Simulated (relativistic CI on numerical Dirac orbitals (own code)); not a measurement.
## One change at a time: No42+

Base calculation: Dirac-Coulomb-Breit CI, KLI orbitals optimised for each configuration, QED by a radiative potential, unscaled Slater integrals.

Configuration list (outside the closed core [Kr]): 4d¹⁰4f¹⁴, 4d¹⁰4f¹³5s, 4d¹⁰4f¹²5s², 4d¹⁰4f¹³5p, 4d¹⁰4f¹²5s5p, 4d¹⁰4f¹³5d, 4d¹⁰4f¹²5p², 4d¹⁰4f¹²5s5d, 4d⁹4f¹⁴5s, 4d⁹4f¹³5s², 4d¹⁰4f¹³5f, 4d¹⁰4f¹²5p5d, 4d⁹4f¹³5s5p, 4d⁹4f¹⁴5p, 4d¹⁰4f¹³6s, 4d¹⁰4f¹²5d². Levels of other configurations are missing.

Variants: (1) valence Slater integrals scaled by 0.9; (2) QED terms removed; (3) non-relativistic limit. Shifts of the energy above 4d¹⁰4f¹⁴ ¹S0, in eV, for the lowest level and the first level of each name with at least 55 % of one term (blank where a level changes its place among those of its configuration and J or its character, or is not in the variant):

```
            Level     Base    Δ(1)    Δ(2)      Δ(3)
     4d¹⁰4f¹⁴ ¹S0    0.000   0.000   0.000     0.000
  4d¹⁰4f¹³5s ³F°4  286.025  +0.062  -1.697  +248.506
  4d¹⁰4f¹³5s ³F°2  307.850  +0.059  -1.770  +226.682
   4d¹⁰4f¹³5p ³D3  376.944  +0.200  -0.424  +227.033
   4d¹⁰4f¹³5p ³G3  398.986  +0.130  -0.496  +206.919
   4d¹⁰4f¹³5p ³G5  527.714  +0.095  -0.429   +78.191
   4d¹⁰4f¹³5p ³F4  531.568  -0.287  -0.429          
   4d¹⁰4f¹³5p ³D1  547.522  +0.342  -0.504   +56.455
  4d¹⁰4f¹²5s² ³H6  582.477  +0.714  -3.440  +499.668
  4d¹⁰4f¹²5s² ³F4  584.454  +0.508  -3.439          
  4d¹⁰4f¹²5s² ³P0  602.942  -1.133  -3.443          
  4d¹⁰4f¹²5s² ³H5  603.534  +0.780  -3.512  +478.611
  4d¹⁰4f¹²5s² ³F3  606.546  +0.507  -3.512  +478.379
  4d¹⁰4f¹²5s² ³P2  612.780  -0.081  -3.513          
  4d¹⁰4f¹²5s² ¹I6  614.163  -0.336  -3.511  +480.137
  4d¹⁰4f¹²5s² ³P1  617.048  -0.498  -3.512  +478.067
  4d¹⁰4f¹²5s² ³H4  626.614  +0.670  -3.586          
  4d¹⁰4f¹²5s² ¹S0  648.101  -1.533  -3.580          
  4d¹⁰4f¹³5d ³P°2  664.342  +0.507  -0.089   +67.697
4d¹⁰4f¹²5s5p ³P°0  684.174  -0.685  -2.159          
  4d¹⁰4f¹³5d ³H°4  688.627  +0.136  -0.160          
  4d¹⁰4f¹³5d ³F°2  689.830  +0.048  -0.164
```

At this charge energies of transitions that change n are usually good to better than 1 %, and those within a shell (Δn = 0) to a few per cent.

Ionisation energy from the two ground configurations alone: base 2080.35 eV. The NIST ASD value (theoretical) is 1920 eV. The gap of more than 2 % comes from missing correlation, or from a tabulated value that is itself an estimate.

LS names give the leading component of a level, which can be under half, so a name can repeat, a term be missing and a line seem to break the LS rules.

Run times: 4 timed runs behind this took 1 to 1.4 s of wall time each, on one thread (processor not recorded).
